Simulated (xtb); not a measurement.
C5H10, SMILES C[C@H]1C[C@@H]1C. All values are semi-empirical tight-binding results from xtb (GFN2-xTB unless named), good for trends rather than for accurate numbers. The structure is a stationary point at GFN2-xTB.

Optimised geometry:

Bonded distances (Å): C1–C2 1.508, C1–H6 1.088, C1–H7 1.089, C1–H8 1.089, C2–C3 1.501, C2–C4 1.500, C2–H9 1.084, C3–C4 1.501, C3–H10 1.080, C3–H11 1.080, C4–C5 1.508, C4–H12 1.084, C5–H13 1.089, C5–H14 1.088, C5–H15 1.089. Bond angles (°): C2–C1–H6 110.6, C2–C1–H7 110.6, C2–C1–H8 110.5, H6–C1–H7 108.4, H6–C1–H8 108.4, H7–C1–H8 108.2, C1–C2–C3 120.1, C1–C2–C4 120.4, C1–C2–H9 113.6, C3–C2–C4 60.0, C3–C2–H9 116.4, C4–C2–H9 116.4, C2–C3–C4 59.9, C2–C3–H10 118.4, C2–C3–H11 118.2, C4–C3–H10 118.2, C4–C3–H11 118.4, H10–C3–H11 113.6, C2–C4–C3 60.0, C2–C4–C5 120.4, C2–C4–H12 116.4, C3–C4–C5 120.1, C3–C4–H12 116.4, C5–C4–H12 113.6, C4–C5–H13 110.6, C4–C5–H14 110.6, C4–C5–H15 110.5, H13–C5–H14 108.4, H13–C5–H15 108.2, H14–C5–H15 108.4.

Computed properties:
```yaml
point_group_as_xtb_finds_it: C2
orbital_gap: 9.52 eV
dipole_moment: 0.12 D
zero_point_energy: 85.3 kcal/mol
G − E(el) at 298.15 K (modified RRHO): 67.6 kcal/mol
static polarisability (D4 model): 58.2 bohr³
solvation energy, GFN2-xTB/ALPB(water): -0.2 kcal/mol
solvation energy, GFN2-xTB/ALPB(chcl3): -3.8 kcal/mol
```

Computed IR lines (harmonic; lines under 4 % of the strongest left out, lines within 3 cm⁻¹ merged):
ν (cm⁻¹): 977 (w), 1088 (w), 1103 (w), 1124 (w), 1311 (w), 3010 (s), 3018 (s), 3032 (m), 3038 (w), 3046 (vs), 3086 (m), 3097 (s) (against the strongest line: vs over 80 %, s over 45 %, m over 15 %, w over 4 %, vw less)

Computed atomic charges and the Wiberg bond orders between heavy atoms:
charges (e) C1 -0.10, C2 -0.02, C3 -0.08, C4 -0.02, C5 -0.10, H6 0.04, H7 0.03, H8 0.03, H9 0.03, H10 0.03, H11 0.03, H12 0.03, H13 0.03, H14 0.04, H15 0.03. Bond orders C1–C2 1.02, C2–C3 0.97, C2–C4 0.96, C3–C4 0.97, C4–C5 1.02.
